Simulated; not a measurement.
Reaction (redistribution): `[F][GeH]1[CH2][O]1` + `C=CB(S)Cl` → `[F][Ge]1([SH])[CH2][O]1` + `C=CBCl`

Gas-phase electronic energies from the program, PBE0-D4/def2-TZVP geometries. CCSD(T)/CBS adds triple-zeta CCSD(T) − MP2 to the extrapolated MP2 energy (def2 sets, frozen cores). Functionals use def2-TZVPP. For Ge outer-core shells are correlated without core-valence functions, which leaves a few kJ/mol of doubt a bond. Scalar relativity is left out up to krypton. One conformer a species, not always the lowest.

```json
{"level": "B2PLYP", "ΔE (kcal/mol)": "6.8", "difference from CCSD(T)/CBS": "-0.7"}
{"level": "PBE", "ΔE (kcal/mol)": "8.3", "difference from CCSD(T)/CBS": "0.8"}
{"level": "r2SCAN", "ΔE (kcal/mol)": "8.2", "difference from CCSD(T)/CBS": "0.7"}
{"level": "PBE0", "ΔE (kcal/mol)": "7.8", "difference from CCSD(T)/CBS": "0.3"}
{"level": "HF/def2-TZVPP", "ΔE (kcal/mol)": "3.7", "difference from CCSD(T)/CBS": "-3.8"}
{"level": "MP2/def2-TZVPP", "ΔE (kcal/mol)": "7.7", "difference from CCSD(T)/CBS": "0.2"}
{"level": "CCSD/def2-TZVPP", "ΔE (kcal/mol)": "6.7", "difference from CCSD(T)/CBS": "-0.8"}
{"level": "SCS-MP2/def2-QZVPP", "ΔE (kcal/mol)": "7.0", "difference from CCSD(T)/CBS": "-0.5"}
{"level": "HF/CBS(def2)", "ΔE (kcal/mol)": "3.6", "difference from CCSD(T)/CBS": "-3.9"}
{"level": "MP2/CBS(def2)", "ΔE (kcal/mol)": "8.1", "difference from CCSD(T)/CBS": "0.6"}
{"level": "CCSD(T)/CBS", "ΔE (kcal/mol)": "7.5", "difference from CCSD(T)/CBS": "0"}
```

Largest T1 diagnostic among the species: 0.014.

The D4 term adds +0.8 kcal/mol with B3LYP and +0.4 kcal/mol with PBE0; it sums over pairs of atoms, weighted by their polarisabilities, and B3LYP, whose exchange is more repulsive, gets the larger term. In def2-TZVPP, CCSD(T) changes the Hartree–Fock value by +3.5 kcal/mol (the triples alone add +0.5 kcal/mol) and MP2 changes it by +4.1 kcal/mol.

B3LYP here is the variant with VWN-RPA as its local correlation; programs differ in this.

CCSD(T)/CBS has its own doubt, a few kJ/mol and more with outer-core shells, so smaller differences from it don't rank the levels.

Wall-clock times of runs on species here (7 to 9 atoms): PBE0-D4/def2-TZVPP single point (4 runs), 2.4 to 3.1 s each on 2 to 4 threads; MP2/def2-QZVPP single point (4 runs), 13 to 22 s each on 2 to 4 threads; PBE0-D4/def2-TZVP relaxation (4 runs), 14 to 57 s each on 2 to 4 threads; PBE0-D4/def2-TZVP vibrational analysis (2 runs), 76 s to 1.8 min each on 2 threads; CCSD(T)/def2-TZVPP single point (4 runs), 34 s to 2.4 min each on 2 to 4 threads. The processor was Arm Neoverse V1 (where recorded). Some hosts were shared, and the program was a development build.
